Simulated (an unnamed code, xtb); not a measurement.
One start relaxed at several levels (xtb for GFN2-xTB, else the unnamed code in def2-TZVP; the unnamed code runs restricted): C2H9FSi2 (intended: SMILES C[C@H](F)[SiH2][SiH3]), every atom displaced at random, sigma 0.30 A.

```xyz
14

C     -1.1109     0.8601    -0.6889
C      0.8600     1.4066     0.0565
F      1.1218     2.6702    -1.2635
Si     0.8340    -1.0513    -0.3447
Si     0.1366    -1.6633     1.3283
H     -2.3865     0.1187    -0.3929
H     -1.7184     2.2266    -1.1260
H     -1.1671     0.9054    -2.0419
H     -0.1606     1.9918     0.9359
H      1.3011    -0.5337    -1.6031
H      2.1513    -0.0634     1.0157
H     -0.3817    -1.4142     2.1263
H      0.7385    -3.1989     1.3548
H     -0.2181    -2.2543     0.6435
```
Charge 0, spin multiplicity 1.

Bonds are judged by distance (1.2 times the sum of covalent radii, 1.32 for bridging hydrogen, 1.5 where pieces are held stiffly; atoms across a flat four-ring of two O, N, S or halogen bridges, and doubly bridged s-block atoms, are not joined).

```json
[
 {"level": "GFN2-xTB", "first stationary point": "minimum", "lowering from it (kcal/mol)": "0.0", "final structure": "same bonds", "point group": "C1", "C–C bonds (Å)": "1.519", "C–F bonds (Å)": "1.394", "C–Si bonds (Å)": "1.928", "lowest mode (cm⁻¹)": "42", "rough cost (core-s, shared machine)": "-"},
 {"level": "PBE-D3(BJ)", "first stationary point": "minimum", "lowering from it (kcal/mol)": "0.0", "final structure": "same bonds", "point group": "C1", "C–C bonds (Å)": "(withheld)", "C–F bonds (Å)": "(withheld)", "C–Si bonds (Å)": "(withheld)", "lowest mode (cm⁻¹)": "50", "rough cost (core-s, shared machine)": "400"}
]
```

Question: Estimate the withheld PBE-D3(BJ) entries.

Answer: 
- PBE-D3(BJ), C–C bonds (Å): 1.517
- PBE-D3(BJ), C–F bonds (Å): 1.424
- PBE-D3(BJ), C–Si bonds (Å): 1.919

GFN2-xTB: Another start of this set ends 44.4 kcal/mol lower at this level (C[Si@H](F)C[SiH3]; C1).
PBE-D3(BJ): Another start of this set ends 62.6 kcal/mol lower at this level (C[Si@H](F)C[SiH3]; C1).
